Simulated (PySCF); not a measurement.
Several molecules and their computed UV-vis stick spectra, shuffled. Computed, not measured: TDDFT CAM-B3LYP/def2-SVPD, vertical, gas phase, core orbitals frozen in the response in PySCF 2.14.0, density-fitted response routines. Geometries: GFN2-xTB; one conformer of each isolated species. Triplets are in the Tamm–Dancoff approximation.

A. `C[C@]([SiH3])(Cl)CCCl`
B. `C[SiH2]O[Si@@H](C)CCl`
C. `O[Si@@H]1C[SiH2]CCN1`
D. `C[C@@]([SiH3])(Cl)CO[SiH3]`

Lowest singlet levels (six at most, fewer where fewer were computed) with oscillator strengths:

1. 6.88 eV (f 0.011); 7.20 eV (f 0.003); 7.41 eV (f 0.003); 7.67 eV (f 0.035); 7.88 eV (f 0.034); 8.04 eV (f 0.029); T1 6.23 eV
2. 6.22 eV (f 0.006); 6.52 eV (f 0.019); 7.20 eV (f 0.012); 7.52 eV (f 0.027); 7.56 eV (f 0.032); 7.68 eV (f 0.018); T1 6.00 eV
3. 6.76 eV (f 0.027); 7.31 eV (f 0.005); 7.53 eV (f 0.006); 7.77 eV (f 0.004); 7.82 eV (f 0.004); 8.05 eV (f 0.083); T1 6.12 eV
4. 6.88 eV (f 0.016); 7.27 eV (f 0.003); 7.42 eV (f 0.001); 7.48 eV (f 0.001); 7.69 eV (f 0.001); 8.15 eV (f 0.036); T1 6.18 eV

Question: Which spectrum belongs to which structure?

Answer: 1 = D, 2 = C, 3 = B, 4 = A.
- A: S1 at 6.88 eV, HOMO→LUMO+1 (56%), HOMO→LUMO+2 (25%); Löwdin shares by element: HOMO chlorine 49% or more, carbon 21% or more, silicon 14% (atoms not listed hold the other 17%); LUMO silicon 25%, chlorine 22%, hydrogen 7% or more (atoms not listed hold the other 46%); HOMO -9.56 and LUMO 0.93 eV.
- B: S1 at 6.76 eV, HOMO→LUMO (53%), HOMO→LUMO+1 (21%); Löwdin shares by element: HOMO chlorine 41%, carbon 21% or more, silicon 11% or more, oxygen 7% (atoms not listed hold the other 20%); LUMO carbon 25% or more, chlorine 20%, silicon 14% or more (atoms not listed hold the other 42%); HOMO -9.19 and LUMO 0.98 eV.
- C: S1 at 6.22 eV, HOMO→LUMO+1 (55%), HOMO→LUMO (22%), HOMO→LUMO+3 (8%); Löwdin shares by element: HOMO nitrogen 54%, carbon 10% or more, silicon 10% or more, hydrogen 6% or more (atoms not listed hold the other 21%); LUMO oxygen 27%, silicon 26% or more, hydrogen 21% or more (atoms not listed hold the other 25%); HOMO -8.25 and LUMO 1.00 eV.
- D: S1 at 6.88 eV, HOMO→LUMO+2 (34%), HOMO→LUMO+1 (16%), HOMO→LUMO+4 (14%); Löwdin shares by element: HOMO chlorine 46%, carbon 26% or more, silicon 14% or more; LUMO silicon 32% or more, hydrogen 27% or more (atoms not listed hold the other 41%); HOMO -9.27 and LUMO 0.76 eV.
A and B have S1 within 0.12 eV of each other; their strongest listed levels stand at 8.15 eV (f 0.036) and 8.05 eV (f 0.083).
A and D have S1 within 0.01 eV of each other; their strongest listed levels stand at 8.15 eV (f 0.036) and 7.67 eV (f 0.035).
B and D have S1 within 0.12 eV of each other; their strongest listed levels stand at 8.05 eV (f 0.083) and 7.67 eV (f 0.035).

Without π bonds the low states are Rydberg-like; a valence basis with one diffuse set may place them up to an eV too high.

Timing: 4 timed runs behind this (TDDFT CAM-B3LYP/def2-SVPD; inputs of 17 to 18 atoms) took 76 s to 2.5 min of wall time each, on one thread of various Arm Neoverse and Intel Xeon processors. The hosts were shared with other jobs, which can slow a run.
